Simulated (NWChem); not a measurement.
|  | SMILES | formula | geometry optimised at |
|---|---|---|---|
| A | [NH3]->[Ag][Br] | AgNH3Br | PBE0/def2-SVP |
| B | [SiH3][O][CdH] | CdSiH4O | PBE0/def2-SVP |
| C | [SiH3][O][ZnH] | ZnSiH4O | PBE0/def2-SVP |
| D | [TeH]O[SiH3] | SiH4TeO | PBE0/def2-SVP |

Q: Rank by lowest singlet excitation energy, lowest first, as NWChem gives it at PBE0/def2-SVPD, TDA; def2 core potentials past Kr. Flexible species stand in one conformer each, which need not be the lowest.

A: D (2.83 eV), A (4.31 eV), B (5.68 eV), C (6.21 eV)
